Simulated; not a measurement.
Calculated with an electronic-structure code (gas phase, PBE0-D4/def2-TZVP geometries, no zero-point term in ΔE). CCSD(T)/CBS is the MP2 limit (def2-TZVPP, def2-QZVPP) plus CCSD(T) − MP2 in def2-TZVPP, frozen cores. DFT in def2-TZVPP. Elements past krypton have def2 core potentials. For Br, Sn outer-core shells are correlated without core-valence functions, which leaves a few kJ/mol of doubt a bond. Scalar relativity is left out up to krypton. Each species was taken in one conformer, which may not be the lowest.

Reaction (ligand exchange at the Sn–N bond): `C[N](C)[Sn]([F])([F])[F]` + HBr → `[F][Sn]([F])([F])[Br]` + `CNC`

`C[N](C)[Sn]([F])([F])[F]`:

Cartesian coordinates in Å:
```
C -0.356 1.377 -0.615
N 0.252 0.107 -0.266
C 1.411 0.226 0.599
Sn -0.929 -1.462 -0.033
F -2.038 -1.558 1.508
F -2.132 -1.588 -1.489
F 0.103 -3.047 0.029
H -0.703 1.946 0.259
H -1.201 1.229 -1.291
H 0.384 1.989 -1.143
H 1.846 -0.755 0.799
H 1.189 0.713 1.558
H 2.173 0.824 0.086
```

HBr:

Cartesian coordinates in Å:
```
Br -0.155 0.678 -0.145
H 0.155 -0.678 0.145
```

`[F][Sn]([F])([F])[Br]`:

Z-matrix (Å, degrees):
```
Sn
F 1 1.884
F 1 1.884 2 106.5
Br 1 2.407 2 112.3 3 123.3
F 1 1.884 2 106.5 3 -113.4
```

`CNC`:

Cartesian coordinates in Å:
```
C -0.224 -1.090 -0.471
N 0.191 -0.258 0.634
C 0.323 1.133 0.267
H -0.365 -2.118 -0.132
H 0.560 -1.099 -1.235
H -1.155 -0.756 -0.960
H -0.465 -0.350 1.398
H 1.136 1.243 -0.457
H 0.582 1.728 1.146
H -0.584 1.566 -0.189
```

**Question.** Is it downhill or uphill in electronic energy at CCSD(T)/CBS, and by how much? (Best estimate.)

**Answer.** The program gave: Downhill: ΔE = -0.82 eV.

**Question.** What do these levels give: BLYP-D4, CAM-B3LYP-D4, ωB97X-V, LC-ωPBE, CCSD(T)/def2-SVP, HF/def2-TZVPP? (Estimate.)

**Answer.** The program gave: BLYP-D4 -0.83, CAM-B3LYP-D4 -0.85, ωB97X-V -0.87, LC-ωPBE -0.89, CCSD(T)/def2-SVP -0.76, HF/def2-TZVPP -1.07 eV.

**Question.** What do rigid-rotor, harmonic-oscillator terms from PBE0-D4/def2-TZVP frequencies (298.15 K, 1 bar) make of the CCSD(T)/CBS value? (Best estimate.)

**Answer.** The program gave: ΔZPE = +0.15 eV, ΔH = -0.71 eV, ΔS = 3 J/(mol·K), ΔG = -0.72 eV. Modes under 50 cm⁻¹ make the entropy rough.

Largest T1 diagnostic among the species: 0.014.

From BLYP to BHLYP (50 % exact exchange), in def2-TZVPP and without D4, ΔE moves by −0.06 eV. At CCSD(T), def2-SVP lies +0.06 eV from the extrapolated value and def2-TZVPP +0.06 eV.

Wall times of runs on species here (2 to 13 atoms): BLYP-D4/def2-TZVPP single point (4 runs), 0.44 to 9 s each on 2 to 4 threads, plus one NVIDIA H100 GPU for one of the runs; LC-wPBE/def2-TZVPP single point (2 runs), 0.55 to 8 s each on 2 threads, plus one NVIDIA H100 GPU for one of the runs; CCSD(T)/def2-QZVPP single point, 6.5 s on 2 threads; PBE0-D4/def2-TZVP vibrational analysis (4 runs), 3.5 s to 1.9 min each on 2 to 4 threads, plus one NVIDIA H100 GPU for one of the runs. They ran on AMD EPYC 7R13 or Arm Neoverse V1 (where recorded). Some hosts and some GPUs were shared, so the times are rough. The program was a development build.
